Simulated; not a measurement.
Reactions of C₂H₆FGaO (`[CH3][GaH][O]CF`).

Computed with an electronic-structure code on PBE0-D4/def2-TZVP structures; ΔE is electronic, products minus reactants. CCSD(T)/CBS adds triple-zeta CCSD(T) − MP2 to the extrapolated MP2 energy (def2 sets, frozen cores). This one scheme is used for every species, atoms too. Functionals use def2-TZVPP. No spin–orbit coupling; open shells (•) take unrestricted orbitals. Spin–orbit coupling would lower the free atoms: a little for C, F, O; clearly for Ga. Bonds to Ga are less sure, by a few kJ/mol each and by 10 to 20 or more in all where they break to atoms, as the def2 sets lack core-valence functions. Scalar relativity is left out up to krypton. One conformer a species, not always the lowest. Close contacts that the SMILES don't draw, and that count in the energies: O···Ga 2.20 Å in `[CH3][GaH][O]CO`.

```
                                                 reaction  HF/CBS(def2) (kcal/mol)  MP2/CBS(def2) (kcal/mol)  ωB97M-V (kcal/mol)  ωB97X-V (kcal/mol)  CCSD(T)/CBS(def2) (kcal/mol)
   `[CH3][GaH][O]CF` + CH₃NH₂ → `C[NH][GaH][CH3]` + `OCF`                      8.0                       4.3                 6.0                 6.3                           4.6
                `[CH3][GaH][O]CF` → `C[CH2][Ga]([OH])[F]`                    -38.7                     -46.2               -39.1               -38.8                         -42.9
`[CH3][GaH][O]CF` + `N=C=O` → `[CH3][GaH][N]=C=O` + `OCF`                     -9.2                      -5.8                -4.6                -4.7                          -5.3
        `[CH3][GaH][O]CF` + H₂O → `[CH3][GaH][O]CO` + H–F                      3.9                      -1.3                 0.7                 1.0                          -0.5
       `[CH3][GaH][O]CF` + HCl → `[CH3][GaH][Cl]` + `OCF`                    -17.6                     -14.2               -14.5               -14.1                         -13.9
    `[CH3][GaH][O]CF` + `OCO` → `[CH3][GaH][O]CO` + `OCF`                      1.6                      -0.6                -0.4                -0.2                          -0.5
     `[CH3][GaH][O]CF` + CH₃OH → `C[O][GaH][CH3]` + `OCF`                      2.6                       1.8                 2.2                 2.2                           1.9
          `[CH3][GaH][O]CF` → 2 C• + F• + Ga• + 6 H• + O•                    676.3                     956.5               936.7               939.3                         938.8
          `[CH3][GaH][O]CF` + H₂ → `C[O][GaH][CH3]` + H–F                    -11.8                     -14.7               -10.6               -10.0                         -13.7
   `[CH3][GaH][O]CF` + `NCF` → `[CH3][GaH][NH]CF` + `OCF`                      7.9                       4.9                 6.4                 6.6                           5.1
```

Largest T1 diagnostic: 0.018, for `N=C=O`.

Wall-clock times of runs on species here (2 to 12 atoms): PBE0-D4/def2-TZVPP single point (18 runs), 0.05 to 3.9 s each; wB97X-V/def2-TZVPP single point (18 runs), 0.15 to 10 s each; B97M-V/def2-TZVPP single point (15 runs), 0.15 to 12 s each; PBE0-D4/def2-TZVP relaxation (18 runs), 0.15 s to 3 min each; CCSD(T)/def2-TZVPP single point (18 runs), 0.1 s to 6.5 min each; PBE0-D4/def2-TZVP vibrational analysis (15 runs), 0.15 s to 3.6 min each. They ran on 2 to 4 threads of various AMD EPYC and Arm Neoverse processors (where recorded). Some hosts were shared, so the times are rough. The program was a development build.
